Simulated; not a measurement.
Species: the barium ion Ba4+. Configuration: [Kr] 4d10 5s2 5p4 (the NIST ground configuration).

All-electron calculation, Dirac Kohn-Sham, PBE, spin-unpolarised, spherical densities, point nucleus; open shells are shared between the two j in proportion to 2j + 1. Program: a radial shooting solver on a logarithmic mesh with Libxc functionals.

Energy parts (hartree):
total: -8135.6548
kinetic: 8685.7409
electron-nucleus: -19711.0750
Hartree: 3086.6618
exchange-correlation: -196.9825

Orbitals (lengths in bohr, moments of r in powers of bohr):
| orbital | occ. | eigenvalue (hartree) | <r> | small-component weight |
|---|---|---|---|---|
| 1s1/2 | 2 | -1369.674 | 0.02558 | 4.28e-02 |
| 2s1/2 | 2 | -217.6564 | 0.1093 | 9.24e-03 |
| 2p1/2 | 2 | -205.1042 | 0.09193 | 9.27e-03 |
| 2p3/2 | 4 | -191.0747 | 0.09793 | 8.75e-03 |
| 3s1/2 | 2 | -47.11038 | 0.2916 | 2.79e-03 |
| 3p1/2 | 2 | -41.84443 | 0.2815 | 2.73e-03 |
| 3p3/2 | 4 | -39.13219 | 0.2934 | 2.59e-03 |
| 3d3/2 | 4 | -29.89843 | 0.2643 | 2.47e-03 |
| 3d5/2 | 6 | -29.32026 | 0.2681 | 2.43e-03 |
| 4s1/2 | 2 | -10.41436 | 0.6734 | 8.42e-04 |
| 4p1/2 | 2 | -8.49905 | 0.6961 | 7.78e-04 |
| 4p3/2 | 4 | -7.93251 | 0.7231 | 7.33e-04 |
| 4d3/2 | 4 | -4.80245 | 0.7914 | 5.93e-04 |
| 4d5/2 | 6 | -4.70571 | 0.8011 | 5.81e-04 |
| 5s1/2 | 2 | -2.57999 | 1.575 | 1.95e-04 |
| 5p1/2 | 1.33333 | -2.04600 | 1.735 | 1.62e-04 |
| 5p3/2 | 2.66667 | -1.95456 | 1.797 | 1.52e-04 |

The highest occupied level is 5p3/2 at -53.186 eV. Summed over all electrons, <r^2> = 33.29 bohr^2, which gives a Langevin (diamagnetic) susceptibility term of -26.4 x 10^-6 cm^3/mol.

Time and hardware: the calculation behind this took 0.18 s of wall time on one thread (processor not recorded).
